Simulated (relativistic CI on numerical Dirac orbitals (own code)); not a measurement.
**Forbidden transitions in Cf17+**

Calculated at this level of theory: Dirac-Coulomb-Breit CI, separate exchange-only KLI orbitals for each configuration, model QED (radiative potential, 1s self-energy scaled to tabulated hydrogen-like ionisation energies), unscaled Slater integrals (own radial code, finite nucleus).

Configurations in the expansion (outside the closed core [Xe] 4f14): 5d10.5f.6s2, 5d10.6s2.6p, 5d10.5f3, 5d10.5f.6s.6p, 5d10.5f2.6s, 5d10.6s.6p2, 5d10.5f2.6p, 5d10.5f.6s.6d, 5d10.6s2.5g, 5d10.6s2.6d, 5d9.5f2.6s2, 5d10.5f.6s.6f, 5d10.5f2.6d, 5d10.5f.6p2, 5d10.6p3, 5d10.5g.6p2, 5d10.6p2.6d, 5d10.6s.6p.6d, 5d10.6p.6d2, 5d10.5f.6d2, 5d10.5g.6d2, 5d10.6d3. Double excitations out of closed p, d and f shells are left out; levels of such configurations are missing from the list, as are those of other unlisted configurations, and high levels can miss mixing partners. Some configurations lack a partner that the ground configuration has and come out too high, among them 5d9.5f2.6s2.

| λ vac (nm) | Lower | Upper | Type | A (s⁻¹) | log gf |
| --- | --- | --- | --- | --- | --- |
| 41.777 | 5d10.5f.6s2 2F°_5/2 [1] | 5d10.6s2.6p 2P°_3/2 [21] | E2 | 4.93e+03 | -6.29 |
| 43.292 | 5d10.5f2.6s 4F_9/2 [11] | 5d10.5f.6s.6p 4G_11/2 [57] | M1 | 7.29e+03 | -5.61 |
| 45.103 | 5d10.5f2.6s 4H_13/2 [14] | 5d10.5f.6s.6p 4G_11/2 [57] | E2 | 1.10e+04 | -5.40 |
| 45.171 | 5d10.6s2.6p 2P°_1/2 [2] | 5d10.6s2.6p 2P°_3/2 [21] | E2 | 2.83e+04 | -5.46 |
| 45.171 | 5d10.6s2.6p 2P°_1/2 [2] | 5d10.6s2.6p 2P°_3/2 [21] | M1 | 8.94e+04 | -4.96 |
| 45.617 | 5d10.5f.6s2 2F°_7/2 [3] | 5d10.6s2.6p 2P°_3/2 [21] | E2 | 2.01e+04 | -5.60 |
| 46.759 | 5d10.5f.6s.6p 4D_7/2 [19] | 5d10.5f.6s.6p 4G_11/2 [57] | E2 | 1.31e+04 | -5.29 |
| 48.300 | 5d10.5f2.6s 4F_9/2 [22] | 5d10.5f.6s.6p 4G_11/2 [57] | M1 | 1.11e+04 | -5.33 |
| 50.964 | 5d10.5f.6s.6p 4G_9/2 [27] | 5d10.5f.6s.6p 4G_11/2 [57] | E2 | 4.63e+03 | -5.66 |
| 50.964 | 5d10.5f.6s.6p 4G_9/2 [27] | 5d10.5f.6s.6p 4G_11/2 [57] | M1 | 5.99e+04 | -4.55 |
| 176.40 | 5d10.5f2.6s 4H_9/2 [5] | 5d10.5f2.6s 2I_11/2 [31] | M1 | 2.23e+01 | -6.90 |
| 233.99 | 5d10.5f2.6s 4H_11/2 [9] | 5d10.5f2.6s 2I_11/2 [31] | M1 | 1.72e+01 | -6.77 |
| 250.47 | 5d10.5f2.6s 4H_11/2 [9] | 5d10.5f2.6s 2I_13/2 [29] | M1 | 9.26e+01 | -5.91 |
| 251.78 | 5d10.5f2.6s 4F_9/2 [11] | 5d10.5f2.6s 2I_11/2 [31] | M1 | 5.12e+01 | -6.23 |
| 264.84 | 5d10.5f3 4I°_15/2 [53] | 5d10.5f3 2L°_17/2 [93] | M1 | 3.30e+01 | -6.20 |
| 335.83 | 5d10.5f2.6s 2H_9/2 [15] | 5d10.5f2.6s 2I_11/2 [31] | M1 | 9.85e+01 | -5.70 |
| 361.95 | 5d10.5f2.6s 4H_13/2 [14] | 5d10.5f2.6s 2I_13/2 [29] | M1 | 4.12e+01 | -5.95 |
| 391.22 | 5d10.5f2.6s 4F_9/2 [11] | 5d10.5f2.6s 2H_11/2 [25] | M1 | 1.86e+01 | -6.29 |
| 496.17 | 5d10.5f.6s2 2F°_5/2 [1] | 5d10.5f.6s2 2F°_7/2 [3] | M1 | 9.44e+01 | -5.55 |
| 507.35 | 5d10.5f3 2L°_15/2 [72] | 5d10.5f3 2L°_17/2 [93] | M1 | 4.77e+01 | -5.48 |
| 614.12 | 5d10.5f2.6s 4H_13/2 [14] | 5d10.5f2.6s 2H_11/2 [25] | M1 | 9.38e+00 | -6.20 |
| 640.16 | 5d10.5f2.6s 2H_9/2 [15] | 5d10.5f2.6s 2H_11/2 [25] | M1 | 2.95e+01 | -5.66 |
| 706.40 | 5d10.5f2.6s 2H_11/2 [25] | 5d10.5f2.6s 2I_11/2 [31] | M1 | 1.68e+01 | -5.82 |
| 716.71 | 5d10.5f2.6s 4H_9/2 [5] | 5d10.5f2.6s 4H_11/2 [9] | M1 | 9.68e+01 | -5.05 |
| 813.21 | 5d10.5f2.6s 4H_11/2 [9] | 5d10.5f2.6s 4H_13/2 [14] | M1 | 5.20e+01 | -5.14 |
| 881.46 | 5d10.5f2.6s 2H_11/2 [25] | 5d10.5f2.6s 2I_13/2 [29] | M1 | 4.01e+00 | -6.18 |

Terms are leading LS components. Brackets give the number of a level in order of energy, since labels repeat. The list gives strong lines, with weight on those to low levels, among the lowest 200 of 826 levels, so that lines to higher ones, which can be the strongest, are missing. Levels whose partners in the same complex of configurations lie outside the list can be far off, and so can their lines. Rates are taken at the computed energies, electric ones in the length gauge.

At this charge transitions that keep the count of f electrons are usually good to a few per cent. Terms inside the open d or f shell come out 10 to 20 % too wide with unscaled integrals. Levels that differ in their count of f electrons can be misplaced by several ten thousand cm⁻¹, since the correlation energy of f electrons is missing or only estimated; rates across such gaps can be off by orders of magnitude.

LS names give the leading component of a level, which can be under half, so a name can repeat, a term be missing and a line seem to break the LS rules.

The run behind this took 3.7 s on one thread of Arm Neoverse N1. The host was shared, so the time is rough.
